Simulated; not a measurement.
A set of 12 reactions (redistribution), with CCSD(T)/CBS values in kJ/mol:

```
                                                                                                           reaction      ΔE
                                                        `CC(C)B(F)F` + `N#C[SiH2]Cl` → `N#CB(F)F` + `CC(C)[SiH2]Cl`    10.9
                                `C[CH2][Al]([F])[SiH3]` + `[OH][Sn][OH]` → `[OH][Al]([F])[SiH3]` + `C[CH2][Sn][OH]`   -41.9
                                                                `C[SiH2]OCO` + `[SiH3]S` → `OCO[SiH3]` + `CS[SiH3]`    69.8
`[SiH3][GeH2][SiH2][GeH2][SiH2][GeH3]` + `F[SiH2][GeH3]` → `F[SiH2][GeH2][SiH3]` + `[GeH3][SiH2][GeH2][SiH2][GeH3]`     2.5
                                                                   `[Na][SH]` + `Cl[Si]Br` → `[Na][Br]` + `S[Si]Cl`   -75.9
                                                    `OCOB[SeH]` + `O[SiH2]N[SiH3]` → `[SiH3]NB[SeH]` + `OCO[SiH2]O`   -37.6
                                                    `N[SiH](O)Br` + `CB(N)O[SiH3]` → `C[SiH](N)O` + `NB(Br)O[SiH3]`    25.1
                                                                `CBN[SiH3]` + `B[SiH2]C` → `BBC` + `C[SiH2]N[SiH3]`    59.3
                          `C=C[O][AlH][SnH3]` + `[F][Al]([SiH3])[Cl]` → `[SiH3][Al]([Cl])[SnH3]` + `C=C[O][AlH][F]`     0.6
                              `C[O][Ge]([O]C)([O]C)[Se]C` + `COB(F)Cl` → `C[Se]B(F)Cl` + `C[O][Ge]([O]C)([O]C)[O]C`    98.6
                                        `FB[SiH2][SiH3]` + `N=C(O)[O][InH2]` → `FB[O][InH2]` + `N=C(O)[SiH2][SiH3]`  -201.0
                                                           `F[Si]1(Cl)CCO1` + `CBC=O` → `Cl[SiH]1CCO1` + `CB(F)C=O`    16.1
```

Calculated with an electronic-structure code (gas phase, PBE0-D4/def2-TZVP geometries, no zero-point term in ΔE). CCSD(T)/CBS adds triple-zeta CCSD(T) − MP2 to the extrapolated MP2 energy (def2 sets, frozen cores). This one scheme is used for every species. DFT in def2-TZVPP. B3LYP here is the variant with VWN-RPA as its local correlation; programs differ in this. def2 core potentials past Kr. For Br, Ge, In, Na, Se, Sn outer-core shells are correlated without core-valence functions, which leaves a few kJ/mol of doubt a bond. Scalar relativity is left out up to krypton. Each species was taken in one conformer, which may not be the lowest.

Give the mean, mean absolute and largest difference (level minus CCSD(T)/CBS, kJ/mol) for: PBE-D4, PBE0-D4, B3LYP-D4, ωB97X-V, ωB97M-V, PBE, HF/def2-TZVPP, MP2/def2-TZVPP, SCS-MP2/def2-TZVPP, CCSD/def2-TZVPP, CCSD(T)/def2-TZVPP, HF/def2-QZVPP, MP2/def2-QZVPP, SCS-MP2/def2-QZVPP. (Estimate.)

The calculation gave: 
```csv
level,mean,mean absolute,largest
PBE-D4,2.4,4.9,18.0
PBE0-D4,1.8,3.9,19.2
B3LYP-D4,0.7,2.7,9.8
ωB97X-V,0.7,3.0,12.6
ωB97M-V,0.5,2.0,6.2
PBE,2.4,5.0,19.2
HF/def2-TZVPP,-0.9,6.7,15.8
MP2/def2-TZVPP,-2.1,2.5,-6.5
SCS-MP2/def2-TZVPP,-2.3,2.3,-5.1
CCSD/def2-TZVPP,-1.0,2.5,-7.0
CCSD(T)/def2-TZVPP,-1.0,2.2,-5.9
HF/def2-QZVPP,-0.8,6.5,14.9
MP2/def2-QZVPP,-1.4,2.0,-7.9
SCS-MP2/def2-QZVPP,-1.8,1.9,-6.0
```

The largest T1 diagnostic in the set is 0.018, for `[OH][Sn][OH]` (customary mark 0.02).

CCSD(T)/CBS is a level of theory with its own doubt, and the functionals carry their triple-zeta basis error, so these figures describe this set and don't rank the functionals.

Wall-clock times of runs on species here (2 to 21 atoms): PBE-D4/def2-TZVPP single point (48 runs), 0.35 to 8 s each on 2 to 6 threads, plus one NVIDIA H100 GPU for 5 of the runs; B3LYP-D4/def2-TZVPP single point (48 runs), 0.45 to 14 s each on 2 to 6 threads, plus one NVIDIA H100 GPU for 5 of the runs; wB97X-V/def2-TZVPP single point (48 runs), 0.9 to 22 s each on 2 to 6 threads, plus one NVIDIA H100 GPU for 5 of the runs; wB97M-V/def2-TZVPP single point (48 runs), 1.2 to 33 s each on 2 to 6 threads, plus one NVIDIA H100 GPU for 5 of the runs; PBE0-D4/def2-TZVP relaxation (48 runs), 2.1 s to 2.2 min each on 2 to 6 threads, plus one NVIDIA H100 GPU for 7 of the runs; PBE0-D4/def2-TZVP vibrational analysis (33 runs), 4.3 s to 5.1 min each on 2 to 4 threads, plus one NVIDIA H100 GPU for 2 of the runs. They ran on various AMD EPYC, Arm Neoverse and Intel Xeon processors (where recorded). Some hosts and some GPUs were shared, so the times are rough. The program was a development build.
